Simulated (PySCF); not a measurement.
Intended: C3H10N (SMILES C[NH+](C)C), charge +1, singlet, geometry from GFN2-xTB, CCSD/STO-3G run with PySCF.

PySCF was given this input:
```python
from pyscf import gto, scf, cc

mol = gto.M(
    atom='''
N    -0.001457   -0.000790    0.349071
C    -0.006831    1.403606   -0.098896
C     1.219405   -0.695183   -0.098525
C    -1.211296   -0.707730   -0.108702
H    -0.002470    1.441351   -1.187098
H     0.873397    1.924963    0.272714
H    -0.895476    1.915832    0.265308
H     1.254596   -0.710204   -1.186717
H     1.229226   -1.720741    0.265951
H     2.105741   -0.184277    0.273087
H    -1.237217   -0.723067   -1.197150
H    -2.105939   -0.206018    0.255454
H    -1.213580   -1.733351    0.255724
H    -0.005745   -0.003113    1.375966
''',
    basis='sto-3g',
    charge=1,
    spin=0,
    verbose=4,
)

mf = scf.RHF(mol)
mf.kernel()

mycc = cc.CCSD(mf)
mycc.max_cycle = 3
mycc.kernel()
print('E(CCSD) = %.10f' % mycc.e_tot)
```

It wrote (shortened):

```
SCF conv_tol_grad = None
SCF max_cycles = 50
direct_scf = True
direct_scf_tol = 1e-13
Set gradient conv threshold to 3.16228e-05
Initial guess from minao.
init E= -172.468765449285
  HOMO = -0.370977910569778  LUMO = 0.413860252365573  gap/eV = 21.35653
cycle= 1 E= -171.578324444418  delta_E= 0.89  |g|= 0.381  |ddm|= 4.08
  HOMO = -0.756418033685661  LUMO = 0.205819487473696  gap/eV = 26.18382
cycle= 2 E= -171.625641589911  delta_E= -0.0473  |g|= 0.114  |ddm|= 0.629
  HOMO = -0.727912718860778  LUMO = 0.293712529016179  gap/eV = 27.79984
cycle= 3 E= -171.6294970907  delta_E= -0.00386  |g|= 0.0224  |ddm|= 0.156
  HOMO = -0.729392991570822  LUMO = 0.293291274440343  gap/eV = 27.82866
cycle= 4 E= -171.629703752844  delta_E= -0.000207  |g|= 0.00304  |ddm|= 0.0424
  HOMO = -0.730400129016328  LUMO = 0.292337121350658  gap/eV = 27.83010
cycle= 5 E= -171.629707004583  delta_E= -3.25e-06  |g|= 0.000352  |ddm|= 0.00448
  HOMO = -0.730360441264317  LUMO = 0.292422379902087  gap/eV = 27.83134
cycle= 6 E= -171.629707064146  delta_E= -5.96e-08  |g|= 4.78e-05  |ddm|= 0.000622
  HOMO = -0.73036458875236  LUMO = 0.292431043231461  gap/eV = 27.83169
cycle= 7 E= -171.629707065392  delta_E= -1.25e-09  |g|= 6.68e-06  |ddm|= 9.58e-05
  HOMO = -0.7303647269226  LUMO = 0.292431032895008  gap/eV = 27.83169
cycle= 8 E= -171.629707065421  delta_E= -2.85e-11  |g|= 8.24e-07  |ddm|= 1.54e-05
  HOMO = -0.73036481575455  LUMO = 0.29243107503393  gap/eV = 27.83169
Extra cycle  E= -171.629707065421  delta_E= -1.14e-13  |g|= 2.77e-07  |ddm|= 1.33e-06
converged SCF energy = -171.629707065421

******** <class 'pyscf.cc.ccsd.CCSD'> ********
CC2 = 0
CCSD nocc = 17, nmo = 30
max_cycle = 3
direct = 0
conv_tol = 1e-07
conv_tol_normt = 1e-05
diis_space = 6
diis_start_cycle = 0
diis_start_energy_diff = 1e+09
Init t2, MP2 energy = -171.846546537886  E_corr(MP2) -0.216839472465522
Init E_corr(CCSD) = -0.216839472465555
cycle = 1  E_corr(CCSD) = -0.262216613074624  dE = -0.0453771406  norm(t1,t2) = 0.0546594
cycle = 2  E_corr(CCSD) = -0.276046413836258  dE = -0.0138298008  norm(t1,t2) = 0.0194321
cycle = 3  E_corr(CCSD) = -0.284023016050204  dE = -0.00797660221  norm(t1,t2) = 0.00780201
CCSD not converged
E(CCSD) = -171.913730081471  E_corr = -0.2840230160502036
E(CCSD) = -171.9137300815
```

Task: What went wrong, and how is it mended?

Result: mycc.max_cycle is too small. The run doesn't converge: `CCSD not converged`. Mend: leave the default.
```diff
 mycc = cc.CCSD(mf)
-mycc.max_cycle = 3
 mycc.kernel()
```
The mended run converges to -171.91396 Eh.
